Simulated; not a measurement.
All-electron atom: Rn+ in [Hg] 6p5.

Method: scalar-relativistic Kohn-Sham, PBEsol, spin-polarised, spherical densities, point nucleus; open shells are filled with parallel spins first (spin-orbit coupling, left out, can overturn this in heavy ions); computed with a radial shooting solver on a logarithmic mesh with Libxc functionals.

Energy parts (eV):
part                       energy
total                  -640831.32
kinetic                 735427.79
electron-nucleus      -1607797.09
Hartree                 242782.77
exchange-correlation    -11244.78

Orbitals (lengths in bohr, moments of r in powers of bohr; <r^-3> diverges for s and p1/2; r(max) is where P^2 peaks; r(90%) holds 90 % of the orbital's charge):
orbital  occ.  eigenvalue (eV)  <r^-3>       <r^4>  r(90%)    r(max)
1s up       1        -98629.40       -   2.778e-07  0.0277  0.009118
1s down     1        -98629.38       -   2.778e-07  0.0277  0.009118
2s up       1        -17967.90       -  0.00003929  0.0985   0.05340
2s down     1        -17967.89       -  0.00003929  0.0985   0.05340
2p up       3        -15232.40   35850  0.00003377  0.0948   0.04491
2p down     3        -15232.38   35850  0.00003377  0.0948   0.04491
3s up       1        -4413.568       -    0.001398   0.239    0.1507
3s down     1        -4413.553       -    0.001398   0.239    0.1507
3p up       3        -3640.475    8471    0.001600   0.248    0.1519
3p down     3        -3640.460    8471    0.001600   0.248    0.1519
3d up       5        -2901.266   994.8    0.001229   0.233    0.1239
3d down     5        -2901.251   994.8    0.001229   0.233    0.1239
4s up       1        -1059.000       -     0.02955   0.510    0.3374
4s down     1        -1058.977       -     0.02955   0.510    0.3374
4p up       3        -805.9825    2142     0.04017   0.552    0.3578
4p down     3        -805.9580    2142     0.04017   0.552    0.3578
4d up       5        -528.5792   225.4     0.05233   0.592    0.3622
4d down     5        -528.5518   225.4     0.05232   0.592    0.3622
4f up       7        -226.1555   47.99     0.07193   0.639    0.3206
4f down     7        -226.1255   47.99     0.07192   0.639    0.3206
5s up       1        -211.0823       -      0.6191    1.09    0.7192
5s down     1        -211.0193       -      0.6189    1.09    0.7193
5p up       3        -137.1616   447.4       1.057    1.25    0.8005
5p down     3        -137.0985   447.5       1.055    1.25    0.8006
5d up       5         -55.6696   34.54       2.803    1.59    0.9352
5d down     5         -55.5427   34.65       2.771    1.59    0.9349
6s up       1         -31.1221       -       21.12    2.64     1.640
6s down     1         -30.5550       -       21.00    2.64     1.634
6p up       3         -16.2831   53.47       59.03    3.42     2.023
6p down     2         -15.6413   53.48       60.64    3.44     2.020

The highest occupied level is 6p down at -15.641 eV. Spin moment in Bohr magnetons: 1. The density falls to 0.001 e/bohr^3 at r = 4.26 bohr. For comparison, the ionisation energy in NIST's Atomic Spectra Database is 19.0 eV (theoretical). In exact Kohn-Sham theory the highest level is minus the ionisation energy, but local and semilocal functionals leave it too shallow, through self-interaction and a potential that decays too fast; potentials with the right tail come closer. Summed over all electrons, <r^2> = 64.69 bohr^2, which gives a Langevin (diamagnetic) susceptibility term of -51.2 x 10^-6 cm^3/mol.

Time and hardware: the run behind this took 0.43 s of wall time on one thread (processor not recorded).
